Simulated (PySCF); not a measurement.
H$_{2}$Si$_{2}$ (SMILES [SiH].[SiH]), singlet, at a GFN2-xTB geometry; B3LYP/def2-SVPD, polarisability in PySCF.

Here is a job for PySCF.
```python
from pyscf import gto, scf, dft
from pyscf.prop import polarizability

mol = gto.Mole()
mol.atom = '''
    Si    0.592711    0.958450   -0.039266
    Si   -0.590850   -0.957602   -0.073270
    H     1.727581    0.444229    0.819916
    H    -1.753624   -0.456103    0.755588
'''
mol.basis = 'def2-svpd'
mol.charge = 0
mol.spin = 0
mol.verbose = 4
mol.build()

mf = dft.RKS(mol)
mf.xc = 'b3lyp'
mf.kernel()
alpha = mf.Polarizability().polarizability()[2, 2]
print('alpha_zz =', alpha)
```

It wrote (shortened):

```
site-packages/pyscf/prop/efg/rhf.py:45: UserWarning: Module EFG is under testing
  warnings.warn('Module EFG is under testing')
site-packages/pyscf/prop/efg/dhf.py:30: UserWarning: Module EFG is under testing
  warnings.warn('Module EFG is under testing')
site-packages/pyscf/prop/zfs/uhf.py:40: UserWarning: Module ZFS is under testing
  warnings.warn('Module ZFS is under testing')
site-packages/pyscf/prop/gtensor/uhf.py:43: UserWarning: Module g-tensor is under testing
  warnings.warn('Module g-tensor is under testing')
site-packages/pyscf/prop/gtensor/uks.py:41: UserWarning: Module g-tensor is under testing
  warnings.warn('Module g-tensor is under testing')
site-packages/pyscf/prop/hfc/uks.py:35: UserWarning: Module HFC is under testing
  warnings.warn('Module HFC is under testing')
site-packages/pyscf/prop/magnetizability/rhf.py:39: UserWarning: Module magnetizability is under testing
  warnings.warn('Module magnetizability is under testing')
site-packages/pyscf/prop/magnetizability/uhf.py:37: UserWarning: Module magnetizability is under testing
  warnings.warn('Module magnetizability is under testing')
site-packages/pyscf/prop/magnetizability/rks.py:37: UserWarning: Module magnetizability is under testing
  warnings.warn('Module magnetizability is under testing')
site-packages/pyscf/prop/magnetizability/uks.py:39: UserWarning: Module magnetizability is under testing
  warnings.warn('Module magnetizability is under testing')
site-packages/pyscf/prop/polarizability/uhf.py:34: UserWarning: Module polarizability is under testing
  warnings.warn('Module polarizability is under testing')
site-packages/pyscf/prop/polarizability/rks.py:29: UserWarning: Module polarizability is under testing
  warnings.warn('Module polarizability is under testing')
site-packages/pyscf/prop/polarizability/uks.py:29: UserWarning: Module polarizability is under testing
  warnings.warn('Module polarizability is under testing')
PySCF version 2.14.0

[INPUT] verbose = 4
[INPUT] num. atoms = 4
[INPUT] num. electrons = 30
[INPUT] charge = 0
[INPUT] spin (= nelec alpha-beta = 2S) = 0
[INPUT] symmetry False subgroup None
[INPUT] Mole.unit = angstrom
[INPUT] Symbol           X                Y                Z      unit          X                Y                Z       unit  Magmom
[...]
nuclear repulsion = 61.179713203039
number of shells = 28
number of NR pGTOs = 104
number of NR cGTOs = 64
basis = def2-svpd
ecp = {}

******** <class 'pyscf.dft.rks.RKS'> ********
method = RKS
initial guess = minao
damping factor = 0
level_shift factor = 0
DIIS = <class 'pyscf.scf.diis.CDIIS'>
diis_start_cycle = 1
diis_space = 8
diis_damp = 0
SCF conv_tol = 1e-09
SCF conv_tol_grad = None
SCF max_cycles = 50
direct_scf = True
direct_scf_tol = 1e-13
XC library pyscf.dft.libxc version 7.1.2
    S. Lehtola, C. Steigemann, M. J. T. Oliveira, and M. A. L. Marques,  SoftwareX 7, 1–5 (2018)
XC functionals = b3lyp
    P. J. Stephens, F. J. Devlin, C. F. Chabalowski, and M. J. Frisch,  J. Phys. Chem. 98, 11623 (1994)
radial grids:
    Treutler-Ahlrichs [JCP 102, 346 (1995); DOI:10.1063/1.469408] (M4) radial grids

becke partition: Becke, JCP 88, 2547 (1988); DOI:10.1063/1.454033
pruning grids: <function nwchem_prune>
grids dens level: 3
symmetrized grids: False
atomic radii adjust function: <function treutler_atomic_radii_adjust>
small_rho_cutoff = 0
Set gradient conv threshold to 3.16228e-05
Initial guess from minao.
tot grids = 57976
init E= -579.823366669641
[...]
cycle= 1 E= -579.916401202416  delta_E= -0.093  |g|= 0.0984  |ddm|= 1.88
[...]
cycle= 2 E= -579.919084146184  delta_E= -0.00268  |g|= 0.0492  |ddm|= 0.32
[...]
cycle= 3 E= -579.920241423164  delta_E= -0.00116  |g|= 0.0103  |ddm|= 0.118
[...]
cycle= 4 E= -579.920302996915  delta_E= -6.16e-05  |g|= 0.00403  |ddm|= 0.0331
[...]
cycle= 5 E= -579.920313777447  delta_E= -1.08e-05  |g|= 0.000906  |ddm|= 0.01
[...]
cycle= 6 E= -579.920314607577  delta_E= -8.3e-07  |g|= 0.000304  |ddm|= 0.00292
[...]
cycle= 7 E= -579.920314727009  delta_E= -1.19e-07  |g|= 0.000119  |ddm|= 0.0014
[...]
cycle= 8 E= -579.920314742156  delta_E= -1.51e-08  |g|= 1.02e-05  |ddm|= 0.000534
[...]
cycle= 9 E= -579.92031474227  delta_E= -1.14e-10  |g|= 5.11e-06  |ddm|= 5.35e-05
[...]
Extra cycle  E= -579.920314742224  delta_E= 4.64e-11  |g|= 1.02e-05  |ddm|= 2.96e-05
converged SCF energy = -579.920314742224
Isotropic polarizability 74.4277169327
Polarizability anisotropy 31.7071541055
alpha_zz = 54.99765769328434
```
